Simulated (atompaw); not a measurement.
## PBEsol PAW (atompaw) dataset for californium, scalar-relativistic all-electron reference.

californium (Cf), PAW, made with atompaw 4.2.0.5 (PBEsol, scalar-relativistic). Core [Rn], reference 5f10 6d0 7s0 7p0 (charge +2). Waves: 7s (bound, empty): rc 3.00 bohr; 7s channel at -0.3 Ry: rc 3.00 bohr; 7p (bound, empty): rc 3.00 bohr; 7p channel at 1 Ry: rc 3.00 bohr; 6d (bound, empty): rc 2.30 bohr; 6d channel at 1 Ry: rc 2.30 bohr; 5f (bound): rc 1.30 bohr; 5f channel at 0.3 Ry: rc 1.30 bohr. Local part: bessel scheme, radius 2.75 bohr. Core correction: smooth core density matched at 2.95 bohr. Augmentation charge: besselshape compensation charge, radius 2.35 bohr; PAW radius 3.00 bohr; waves and projectors: custom rrkj gramschmidtortho.

All-electron outer shells of the reference configuration (PBEsol, scalar-relativistic, ld1.x):

| shell | level (eV) | outermost node (bohr) | outermost maximum (bohr) |
| --- | --- | --- | --- |
| 6s | -70.77 | 0.69 | 1.18 |
| 6p | -38.51 | 0.79 | 1.44 |
| 5f | -18.35 | 0.38 | 0.87 |
| 7s | -15.23 | 1.54 | 2.94 |
| 6d | -13.06 | 0.94 | 2.15 |
| 7p | -9.77 | 1.97 | 3.92 |

Results:

```json
{"Cutoffs needed": "120 Ry and 180 Ry (the cutoffs (Ry, on a coarse ladder) from which the occupation-weighted sum of valence levels, in a spherical-Bessel basis at the reference potential, stays within 10 and 1 mRy of its value at 400 Ry)", "Ghost test": "ghost state, extra bound levels that the all-electron valence spectrum of the same l lacks: p at -23.6 eV; a true bound ghost makes a file unfit for plane-wave use (spherical-Bessel basis up to 400 Ry, 20 bohr box)", "Lowest eigenvalue of the overlap operator": "0.47 (s channel)", "Overlap eigenvalues printed by atompaw (projector basis)": "0.302, 0.414, 0.445, 0.822, 1.7, 2.92, 5.12, 61.1", "Share of each valence orbital outside the PAW sphere": "7s 58 %, 7p 86 %, 6d 32 %, 5f 1 %"}
```

Generation and tests took about 11 s on one core of a shared server CPU.
